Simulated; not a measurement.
Reactions of BClF₂H₂OSi, SMILES `OB[Si](F)(F)Cl`.

Isolated molecules relaxed with PBE0-D4/def2-TZVP; ΔE leaves out vibrations. CCSD(T)/CBS adds triple-zeta CCSD(T) − MP2 to the extrapolated MP2 energy (def2 sets, frozen cores). This one scheme is used for every species. DFT in def2-TZVPP. Elements past krypton have def2 core potentials. For Br, Ge, I outer-core shells are correlated without core-valence functions, which leaves a few kJ/mol of doubt a bond. Scalar relativity is left out up to krypton. Each species was taken in one conformer, which may not be the lowest.

| reaction | CCSD(T)/CBS(def2) (kJ/mol) |
| --- | --- |
| `OB[Si](F)(F)Cl` + `[F][AlH][Br]` → `F[Si](F)(Cl)Br` + `O[BH][AlH][F]` | ? |
| `OB[Si](F)(F)Cl` + HI → `F[Si](F)(Cl)I` + `BO` | -95 |
| `OB[Si](F)(F)Cl` + `C[S][GeH2][Cl]` → `F[Si](F)(Cl)[S][GeH2][Cl]` + `CBO` | -143 |
| `OB[Si](F)(F)Cl` + `[AlH2][SiH3]` → `F[Si](F)([SiH3])Cl` + `O[BH][AlH2]` | ? |
| `OB[Si](F)(F)Cl` + `FCCl` → `OBC(F)Cl` + `F[SiH](F)Cl` | -32 |
| `OB[Si](F)(F)Cl` + ethanol → `OBCO` + `C[Si](F)(F)Cl` | ? |
| `OB[Si](F)(F)Cl` + `Cl[SiH2][NH][GeH3]` → `O[BH][GeH3]` + `F[Si](F)(Cl)N[SiH2]Cl` | -77 |
| `OB[Si](F)(F)Cl` + `N[SiH3]` → `OBN[SiH3]` + `F[SiH](F)Cl` | -144 |
| `OB[Si](F)(F)Cl` + `OCO` → `OBOCO` + `F[SiH](F)Cl` | -152 |

(1) Fill in the missing values. (Best estimate.)

Largest T1 diagnostic: 0.014, for `O[BH][AlH][F]`.

Answers

(1) The program gave: `OB[Si](F)(F)Cl` + `[F][AlH][Br]` → `F[Si](F)(Cl)Br` + `O[BH][AlH][F]`: +96.8 kJ/mol; `OB[Si](F)(F)Cl` + `[AlH2][SiH3]` → `F[Si](F)([SiH3])Cl` + `O[BH][AlH2]`: +28.2 kJ/mol; `OB[Si](F)(F)Cl` + ethanol → `OBCO` + `C[Si](F)(F)Cl`: -77.7 kJ/mol.

Wall times of runs on species here (2 to 10 atoms): PBE0-D4/def2-TZVPP single point (26 runs), 0.35 to 3.7 s each on 2 to 4 threads, plus one NVIDIA H100 GPU for 2 of the runs; PBE0-D4/def2-TZVP vibrational analysis (23 runs), 3.6 s to 3.3 min each on 2 to 4 threads, plus one NVIDIA H100 GPU for one of the runs. They ran on various AMD EPYC, Arm Neoverse and Intel Xeon processors (where recorded). Some hosts and some GPUs were shared, so the times are rough. The program was a development build.
